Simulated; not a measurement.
Consider the formal exchange of groups at a C–N bond: `CCN` + `[AlH2][SiH3]` → `C[CH2][AlH][SiH3]` + NH₃.

Program: an electronic-structure code. Geometries: PBE0-D4/def2-TZVP. ΔE: electronic, gas phase. CCSD(T)/CBS adds triple-zeta CCSD(T) − MP2 to the extrapolated MP2 energy (def2 sets, frozen cores). This one scheme is used for every species. Functionals use def2-TZVPP. B3LYP here is the variant with VWN-RPA as its local correlation; programs differ in this. One conformer a species, not always the lowest.

`CCN`:

```xyz
10

C     0.387    0.480   -0.878
C    -0.619    0.077    0.190
N    -0.118   -0.812    1.226
H    -0.062    1.147   -1.620
H     0.769   -0.399   -1.406
H     1.241    1.000   -0.435
H    -1.479   -0.410   -0.280
H    -1.013    0.973    0.681
H     0.664   -0.385    1.708
H     0.231   -1.670    0.815
```

`[AlH2][SiH3]`:

Cartesian coordinates in Å:
```
Al 1.354 0.119 0.369
Si -1.010 -0.064 -0.277
H 2.084 1.527 0.459
H 2.178 -1.197 0.706
H -1.156 -0.916 -1.493
H -1.802 -0.718 0.806
H -1.647 1.250 -0.569
```

`C[CH2][AlH][SiH3]`:

```xyz
13

C    -0.117   -0.066    1.795
C    -0.904   -0.938    0.819
Al   -0.565   -0.645   -1.090
Si    1.058    1.075   -1.781
H     0.962   -0.206    1.681
H    -0.361   -0.287    2.839
H    -0.314    0.997    1.637
H    -0.723   -2.003    1.022
H    -1.984   -0.815    0.979
H    -1.343   -1.523   -2.168
H     0.666    2.418   -1.256
H     1.214    1.208   -3.257
H     2.411    0.785   -1.220
```

NH₃:

Cartesian coordinates in Å:
```
N -0.171 -0.110 0.195
H -0.512 0.781 -0.145
H 0.760 0.048 0.560
H -0.076 -0.718 -0.610
```

```csv
level,ΔE (kJ/mol),difference from CCSD(T)/CBS
r2SCAN-D4,-65.3,-0.4
PBE0-D4,-63.0,1.9
B3LYP-D4,-61.6,3.3
ωB97X-V,-57.4,7.5
B2PLYP,-60.3,4.6
PBE,-61.3,3.6
r2SCAN,-64.2,0.7
PBE0,-60.0,4.9
B3LYP,-56.9,8.0
HF/def2-TZVPP,-44.4,20.5
SCS-MP2/def2-TZVPP,-60.8,4.1
CCSD(T)/def2-TZVPP,-62.0,2.9
MP2/def2-QZVPP,-69.3,-4.4
SCS-MP2/def2-QZVPP,-62.5,2.4
HF/CBS(def2),-44.5,20.4
CCSD/CBS(def2),-62.6,2.3
CCSD(T)/CBS,-64.9,0
```

Largest T1 diagnostic among the species: 0.012.

The D4 term adds −4.7 kJ/mol with B3LYP and −3.0 kJ/mol with PBE0; it sums over pairs of atoms, weighted by their polarisabilities, and B3LYP, whose exchange is more repulsive, gets the larger term. In def2-TZVPP, CCSD(T) changes the Hartree–Fock value by −17.6 kJ/mol (the triples alone add −2.3 kJ/mol) and MP2 changes it by −23.1 kJ/mol.

CCSD(T)/CBS has its own doubt, a few kJ/mol and more with outer-core shells, so smaller differences from it don't rank the levels.

Wall times of runs on species here (4 to 13 atoms): PBE0-D4/def2-TZVPP single point (4 runs), 0.46 to 5.5 s each on 2 to 4 threads; r2SCAN-D4/def2-TZVPP single point (4 runs), 1.4 to 8.5 s each on 2 to 4 threads; wB97X-V/def2-TZVPP single point (4 runs), 1.9 to 14 s each on 2 to 4 threads; CCSD(T)/def2-QZVPP single point (2 runs), 3.9 to 10 s each on 2 threads, plus one NVIDIA H100 GPU for one of the runs; CCSD(T)/def2-TZVPP single point (4 runs), 1.6 s to 3 min each on 2 to 4 threads; PBE0-D4/def2-TZVP vibrational analysis (3 runs), 7.5 to 47 s each on 2 threads. They ran on AMD EPYC 7R13 or Arm Neoverse N1 (where recorded). Some hosts and some GPUs were shared, and the program was a development build.
